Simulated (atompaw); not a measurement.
## Building the PAW (atompaw) potential for lithium (Li) (PBE, scalar-relativistic).

The input file (atompaw 4.2.0.5):

```
Li 3
GGA-PBE scalarrelativistic loggrid 1500 logderivrange -2 5 176
2 2 0 0 0 0
2 0 0.5
2 1 0
0 0 0
c
v
v
1
3.00 2.50 2.10 1.60
y
1.7
n
y
0.6
n
custom polynom vanderbiltortho besselshape
bessel
2.80
3.00
3.00
3.00
PWSCFOUT
UPFDX 0.0125d0 UPFXMIN -7.d0 UPFZMESH 3.d0
END
```

Command:

```bash
atompaw < Li.input > Li.log
```

Output (summary file):

```
Completed calculations for Li (AE)

 Exchange-correlation type: GGA, Perdew-Burke-Ernzerhof

 Radial integration grid is logarithmic
 r0 =   2.3230853E-03 h =   6.9692560E-03   n =      1500 rmax =   8.0000000E+01

 Scalar relativistic calculation

 AEatom converged in  19 iterations
   nz     =   3.00
   delta  =       5.021288628988E-17

 All Electron Orbital energies:
  n  l      occupancy      energy
  1  0      2.0000000E+00 -4.0982005E+00
  2  0      5.0000000E-01 -3.9269886E-01
  2  1      0.0000000E+00 -2.4581165E-01

 Total energy
   Total                    :      -14.75382531278758

 ---
 Completed calculations for Li (SC)

 Exchange-correlation type: GGA, Perdew-Burke-Ernzerhof

 Radial integration grid is logarithmic
 r0 =   2.3230853E-03 h =   6.9692560E-03   n =      1500 rmax =   8.0000000E+01

 Scalar relativistic calculation

 SCatom converged in   1 iterations
   nz     =   3.00
   delta  =       6.852714724549E-19

 Valence Electron Orbital energies:
  n  l      occupancy      energy
   2  0      5.0000000E-01 -3.9269886E-01
   2  1      0.0000000E+00 -2.4581165E-01

 Total energy
   Total                    :      -14.75382531278916
   Valence                  :       -3.55235552599729

 PAW parameters:
       lmax =            1
         rc =    3.0004496019213001
        irc =         1029
   rc_shape =    2.5027939010320344
    rc_vloc =    2.1022318955487544
    rc_core =    1.6013602206451476
   Vloc: truncated form - Vps(r)=A.sin(qr)/r for r<rc
   Projector type: polynomial pseudization + Vanderbilt ortho.
   Bessel compensation charge shape zeroed at   2.5028E+00

 Number of basis functions     4
 No.   n  nodes  l      Energy         Cp coeff         Occ
  1    2    1    0   -0.3926989E+00 -0.1670844E+03  0.5000000E+00
  2  999    2    0    0.1700000E+01 -0.3139181E+01  0.0000000E+00
  3    2    0    1   -0.2458116E+00  0.1141837E+04  0.0000000E+00
  4  999    1    1    0.6000000E+00  0.1115921E+01  0.0000000E+00

 Eigenvalues of overlap operator (in the basis of projectors):
    1        1.21341900E-02
    2        1.06802137E-01
    3        9.41140661E+00
    4        1.02189439E+02

 Orbital leakage outside PAW augmentation regions
   orb  is_core?  %out_of_sphere
   1 0    T           0.01
   2 0    F          59.81
   2 1    F          68.14

 Summary of PAW energies
   Total valence energy     :     -3.55235571521308
   Smooth energy            :      0.35971779600867
   One center               :     -3.91207351122175
   Smooth kinetic           :      0.08336886594158
   Vloc energy              :      0.03531834717366
   Smooth exch-corr         :     -0.25428650458899
   One-center xc            :     -3.19040804627625
```

The run took about 0.65 s on one core of a shared server CPU.
